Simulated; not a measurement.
Hs+, 107 electrons, occupied as [Rn] 5f14 6d4.5 7s2 7p0.5 (fractional occupations, a model configuration).

All-electron calculation, scalar-relativistic Kohn-Sham, PBEsol, spin-polarised, spherical densities, finite nucleus; open shells are filled with parallel spins first (spin-orbit coupling, left out, can overturn this in heavy ions); Fermi nuclear charge, rms radius 5.97 fm (estimated from 0.836 A^(1/3) + 0.57 fm). Program: a radial shooting solver on a logarithmic mesh with Libxc functionals.

Energy parts (hartree):
| part | energy |
|---|---|
| total | -42515.2778 |
| kinetic | 54594.1500 |
| electron-nucleus | -111772.3561 |
| Hartree | 15289.6083 |
| exchange-correlation | -626.6800 |

Orbitals (lengths in bohr, moments of r in powers of bohr):
orbital  occ.  eigenvalue (hartree)      <r^2>
1s up       1             -6397.418  0.0001599
1s down     1             -6397.418  0.0001599
2s up       1             -1279.544   0.002336
2s down     1             -1279.539   0.002335
2p up       3             -986.2250   0.002341
2p down     3             -986.2206   0.002341
3s up       1             -339.5107    0.01512
3s down     1             -339.5089    0.01512
3p up       3             -260.7914    0.01764
3p down     3             -260.7895    0.01764
3d up       5             -209.1289    0.01498
3d down     5             -209.1257    0.01498
4s up       1             -95.03227    0.06775
4s down     1             -95.02837    0.06775
4p up       3             -69.51405    0.08401
4p down     3             -69.51044    0.08401
4d up       5             -49.83904    0.09059
4d down     5             -49.83478    0.09058
4f up       7             -31.00492    0.08289
4f down     7             -31.00088    0.08288
5s up       1             -23.87742     0.2656
5s down     1             -23.86829     0.2656
5p up       3             -15.47627     0.3520
5p down     3             -15.46822     0.3520
5d up       5              -8.45209     0.4600
5d down     5              -8.44380     0.4594
5f up       7              -2.01908     0.7586
5f down     7              -1.99911     0.7464
6s up       1              -4.29913      1.174
6s down     1              -4.25762      1.161
6p up       3              -2.19289      1.868
6p down     3              -2.11493      1.836
6d up     4.5              -0.61296      4.195
6d down     0              -0.50909      4.377
7s up       1              -0.64876      7.160
7s down     1              -0.55975      7.669
7p up     0.5              -0.30519      14.51
7p down     0              -0.25400      16.42

The highest occupied level is 7p up at -8.305 eV. The configuration is held as typed, so some empty levels lie below it. Spin moment in Bohr magnetons: 5. The spin density at the nucleus is -25.0 e/bohr^3 (1s -0.9, 2s -8.2, 3s 3.0, 4s 4.5, 5s 1.0, 6s -143.1, 7s 118.7). The density falls to 0.001 e/bohr^3 at r = 4.45 bohr.

Cost: the run behind this took 0.47 s on one thread (processor not recorded).
